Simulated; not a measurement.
Computed with an electronic-structure code on PBE0-D4/def2-TZVP structures; ΔE is electronic, products minus reactants. CBS: MP2 limit from def2 TZ/QZ plus the TZ coupled-cluster correction, frozen cores. This one scheme is used for every species. Functionals use def2-TZVPP. B3LYP here is the variant with VWN-RPA as its local correlation; programs differ in this. For Se outer-core shells are correlated without core-valence functions, which leaves a few kJ/mol of doubt a bond. Scalar relativity is left out up to krypton. Each species was taken in one conformer, which may not be the lowest.

Consider the cleavage of the Zn–B bond: `C[BH][Zn][OH]` + H₂Se → `[OH][Zn][SeH]` + `BC`.

```tsv
level	ΔE (kJ/mol)	difference from CCSD(T)/CBS
revPBE-D4	-101.6	22.5
B3LYP-D4	-113.2	10.9
r2SCAN0-D4	-121.8	2.3
BHLYP-D4	-128.0	-3.9
ωB97X-V	-116.9	7.2
B2PLYP	-118.0	6.1
PBE0	-114.8	9.3
BHLYP	-127.8	-3.7
LC-ωPBE	-114.3	9.8
HF/def2-SVP	-143.2	-19.1
CCSD/def2-SVP	-117.9	6.2
MP2/def2-TZVPP	-120.7	3.4
CCSD/def2-TZVPP	-119.1	5.0
HF/def2-QZVPP	-151.5	-27.4
MP2/def2-QZVPP	-126.2	-2.1
SCS-MP2/def2-QZVPP	-126.4	-2.3
CCSD(T)/CBS	-124.1	0
```

Largest T1 diagnostic among the species: 0.016.

From r2SCAN to r2SCAN0 (25 % exact exchange), in def2-TZVPP and without D4, ΔE moves by −9.2 kJ/mol. Leaving LDA and LC-ωPBE aside and taking each functional with its dispersion term where it has one, the values spread over 26.4 kJ/mol, from BHLYP-D4 to revPBE-D4. LDA lies +6.1 kJ/mol from PBE without D4.

CCSD(T)/CBS has its own doubt, a few kJ/mol and more with outer-core shells, so smaller differences from it don't rank the levels.

Wall-clock times of runs on species here (3 to 9 atoms): CCSD(T)/def2-SVP single point (2 runs), 0.51 to 0.81 s each on 2 threads; LC-wPBE/def2-TZVPP single point (4 runs), 0.72 to 2.8 s each on 2 to 4 threads; wB97X-V/def2-TZVPP single point (4 runs), 1.3 to 10 s each on 2 to 4 threads; PBE0-D4/def2-TZVP vibrational analysis (4 runs), 4.5 to 88 s each on 2 to 4 threads. They ran on various AMD EPYC, Arm Neoverse and Intel Xeon processors (where recorded). Some hosts were shared, and the program was a development build.
